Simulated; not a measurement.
U3+, 89 electrons, occupied as [Hg] 5f3 6p5 7s1 (not the ground configuration). Method: scalar-relativistic Kohn-Sham, PBE, spin-polarised, spherical densities, finite nucleus; open shells are filled with parallel spins first (spin-orbit coupling, left out, can overturn this in heavy ions); Fermi nuclear charge, rms radius 5.8571 fm; computed with a radial shooting solver on a logarithmic mesh with Libxc functionals.

Local quantities along the radius. ELF = 1/(1 + alpha^2) is the electron localisation function; alpha = (tau - tau_W)/tau_unif compares the Pauli kinetic energy density with that of the uniform gas (summed over spins). tau is taken from the large components.

```
   r/bohr * ELF (the largest magnitude, 1, reaches the edge; | marks zero)
0.0008664 |                                                      *
 0.001017 |                                                      *
 0.001184 |                                                      *
 0.001389 |                                                      *
 0.001617 |                                                      *
 0.001898 |                                                      *
 0.002209 |                                                      *
 0.002592 |                                                      *
 0.003018 |                                                      *
 0.003542 |                                                      *
 0.004123 |                                                      *
   0.0048 |                                                      *
 0.005632 |                                                     *
 0.006557 |                                                     *
 0.007695 |                                                    *
 0.008958 |                                                 *
  0.01051 |                                            *
  0.01224 |                                    *
  0.01436 |                           *
  0.01672 |                    *
  0.01962 |                 *
  0.02284 |                    *
   0.0268 |                           *
   0.0312 |                                  *
  0.03633 |                                       *
  0.04263 |                                        *
  0.04963 |                                    *
  0.05824 |                            *
   0.0678 |                    *
  0.07956 |                   *
  0.09262 |                         *
   0.1087 |                                  *
   0.1265 |                                      *
   0.1485 |                                  *
   0.1729 |                      *
   0.2013 |                *
   0.2362 |                       *
   0.2749 |                                  *
   0.3226 |                                      *
   0.3756 |                                   *
   0.4408 |                       *
   0.5131 |                *
   0.6022 |                      *
    0.701 |                                 *
   0.8227 |                                  *
   0.9577 |                            *
    1.124 |                     *
    1.308 |                      *
    1.523 |                           *
    1.787 |                             *
    2.081 |                        *
    2.442 |               *
    2.843 |            *
    3.336 |                *
    3.884 |                           *
    4.558 |                                     *
    5.306 |                                         *
    6.226 |                                        *
    7.249 |                             *
    8.506 |         *
```

On this mesh the ELF has minima near r = 0.020, 0.080, 0.20, 0.51, 1.1, 2.8 bohr, which separate the shells, and maxima near 0.043 (0.74), 0.13 (0.71), 0.32 (0.72), 0.82 (0.63), 1.8 (0.54), 5.3 (0.77).

The run behind this took 0.43 s of wall time on one thread (processor not recorded).
